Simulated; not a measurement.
Basis sets compared for Ag(NCMe)Cl (C2H3AgClN). Total charge 0; singlet. Geometry PBE0-D4/def2-SVP. The program on 4 threads of Arm Neoverse V1 on a shared host; times are rough, and most runs start from earlier orbitals.

```csv
atom,x (Å),y (Å),z (Å)
Ag1,2.7311,0.1598,0.8395
N2,0.7432,0.0457,0.2259
C3,-0.3570,-0.0197,-0.1115
C4,-1.7382,-0.1014,-0.5346
H5,-2.2620,0.8321,-0.2833
H6,-2.2357,-0.9402,-0.0268
H7,-1.7876,-0.2595,-1.6216
Cl8,4.9063,0.2831,1.5124
```

In the def2 sets Ag takes a core potential; there is no spin–orbit coupling.

Binding counts from free atoms (Ag doublet, N quartet, C triplet, H doublet, Cl doublet) in the same basis, without a counterpoise term.

```json
{"level": "PBE-D4/def2-SVP", "functions": "106", "energy (Eh)": "-739.4001", "HOMO (eV)": "-5.28", "LUMO (eV)": "-1.81", "binding per atom (eV)": "4.06", "wall time": "0.9 s"}
{"level": "PBE-D4/def2-TZVP", "functions": "188", "energy (Eh)": "-739.7465", "HOMO (eV)": "-5.49", "LUMO (eV)": "-1.94", "binding per atom (eV)": "4.02", "wall time": "1.6 s"}
{"level": "r2SCAN-D4/def2-TZVP", "functions": "188", "energy (Eh)": "-740.0262", "HOMO (eV)": "-5.70", "LUMO (eV)": "-1.71", "binding per atom (eV)": "3.90", "wall time": "3.3 s"}
{"level": "PBE0-D4/def2-SVP", "functions": "106", "energy (Eh)": "-739.4261", "HOMO (eV)": "-6.45", "LUMO (eV)": "-0.84", "binding per atom (eV)": "3.93", "wall time": "1.4 s"}
{"level": "PBE0-D4/def2-TZVP", "functions": "188", "energy (Eh)": "-739.7676", "HOMO (eV)": "-6.67", "LUMO (eV)": "-0.95", "binding per atom (eV)": "3.90", "wall time": "2.2 s"}
```

Estimate the rows for PBE-D4/def2-TZVPD, r2SCAN-D4/def2-TZVPD, PBE0-D4/def2-TZVPD.


```
               level  functions  energy (Eh)  HOMO (eV)  LUMO (eV)  binding per atom (eV)  wall time
   PBE-D4/def2-TZVPD        224    -739.7487      -5.56      -1.99                   4.02        2 s
r2SCAN-D4/def2-TZVPD        224    -740.0279      -5.76      -1.75                   3.90      4.5 s
  PBE0-D4/def2-TZVPD        224    -739.7694      -6.73      -1.00                   3.90      2.8 s
```
